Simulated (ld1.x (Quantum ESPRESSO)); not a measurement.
## Building the RRKJ potential for Fm (Z = 100) (PBEsol, scalar-relativistic).

The input file (ld1.x (Quantum ESPRESSO) 7.5):

```
&input
   title='Fm', zed=100., rel=1, dft='PBESOL', iswitch=3,
   config='[Rn] 5f12 6d0 7s1.5 7p0.5',
   nld=4, rlderiv=3.70, eminld=-6.0, emaxld=5.0, deld=0.02
 /
 &inputp
   pseudotype=2, tm=.false., lloc=0,
   nlcc=.true., new_core_ps=.true.,
   file_pseudopw='Fm.UPF', file_wfcaegen='ae.wfc', file_wfcncgen='nc.wfc', file_beta='beta', file_chi='chi'
 /
4
6P  2  1   6.00   0.00  1.40  1.40  0.0
6D  3  2   0.00   0.00  3.40  3.40  0.0
5F  4  3  12.00   0.00  0.30  0.30  0.0
6S  1  0   2.00   0.00  1.65  1.65  0.0
 &test
   configts(1)='5f12 6s2 6p6 6d0 7s1.5 7p0.5'
 /
```

Command:

```bash
ld1.x < Fm.in > Fm.out
```

Output (shortened: banner, matrices, multipoles, cross overlaps and the repeated all-electron block are left out):

```
[... start of the log left out ...]
     s(4P/4P) =  1.000000  <r> =   0.3048  <r2> =    0.1055  r(max) =   0.2886
     s(3D/3D) =  1.000000  <r> =   0.1247  <r2> =    0.0181  r(max) =   0.1023
     s(5S/5S) =  1.000000  <r> =   0.5659  <r2> =    0.3579  r(max) =   0.5392
     s(5P/5P) =  1.000000  <r> =   0.6432  <r2> =    0.4644  r(max) =   0.6110
     s(4D/4D) =  1.000000  <r> =   0.3150  <r2> =    0.1140  r(max) =   0.2922
     s(6S/6S) =  1.000000  <r> =   1.2503  <r2> =    1.7493  r(max) =   1.1415
     s(5D/5D) =  1.000000  <r> =   0.7434  <r2> =    0.6276  r(max) =   0.6753
     s(4F/4F) =  1.000000  <r> =   0.3047  <r2> =    0.1078  r(max) =   0.2484
     s(6P/6P) =  1.000000  <r> =   1.6080  <r2> =    2.9266  r(max) =   1.3942
     s(5F/5F) =  1.000000  <r> =   1.1221  <r2> =    1.5832  r(max) =   0.8248
     s(6D/6D) =  1.000000  <r> =   3.8058  <r2> =   18.6267  r(max) =   2.3569
     s(7S/7S) =  1.000000  <r> =   3.7693  <r2> =   16.1924  r(max) =   3.1419
     s(7P/7P) =  1.000000  <r> =   6.0979  <r2> =   43.1061  r(max) =   4.9275

     ------------------------ End of All-electron run ------------------------

     --------------------- Generating NC pseudopotential ---------------------

      Generating local pot.: lloc=0, matching radius rcloc =   1.6500

      Computing core charge for nlcc:

       r > 0.79 : true rho core
      Core charge pseudized with two Bessel functions
      Integrated core pseudo-charge :  32.99

      Wfc   6P  rcut= 1.412  Estimated cut-off energy=       87.23 Ry
     l=   1 Node at 0.44701184
      This function has    1 nodes for 0 < r <    1.412

 %%%%%%%%%%%%%%%%%%%%%%%%%%%%%%%%%%%%%%%%%%%%%%%%%%%%%%%%%%%%%%%%%%%%%%%%%%%%%%
     Error in routine compute_phi (1):
     phi has nodes before r_c
 %%%%%%%%%%%%%%%%%%%%%%%%%%%%%%%%%%%%%%%%%%%%%%%%%%%%%%%%%%%%%%%%%%%%%%%%%%%%%%

     stopping ...
```

The run stopped because the RRKJ expansion in Bessel functions gave a pseudo-wave with a node inside its radius.

The run took about 0.2 s on one core of a shared server CPU.
